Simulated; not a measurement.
CH4GeOSi, SMILES `O=[CH][Ge][SiH3]` (excited triplet) (charge 0, multiplicity 3). This triplet is an excited state, 0.65 eV above the relaxed singlet at the level frozen-core SC-NEVPT2@CASSCF(2e,2o)/cc-pVTZ.

Cartesian coordinates (Å):
SMILES: O=[CH][Ge][SiH3]
```xyz
8

O      3.2351    -0.3902     0.3052
C      2.0669    -0.1596     0.3741
Ge     0.5396    -0.8819    -0.6899
Si    -1.5486     0.0649     0.0420
H      1.6522     0.5643     1.1219
H     -1.2776     1.0309     1.1435
H     -2.4544    -1.0037     0.5384
H     -2.2131     0.7752    -1.0816
```
Charge 0, spin multiplicity 3.

### Question
Give the natural occupations of the active orbitals, the CASSCF energy and the corrected energy for the program with frozen-core SC-NEVPT2@CASSCF(6e,6o)/cc-pVTZ // PBE0-D3(BJ)/def2-TZVP.

### Answer

The natural occupations comes out as 1.98, 1.94, 1.00, 1.00, 0.06, 0.02. The CASSCF energy is -2479.4487 Ha and the corrected energy is -2480.0233 Ha.
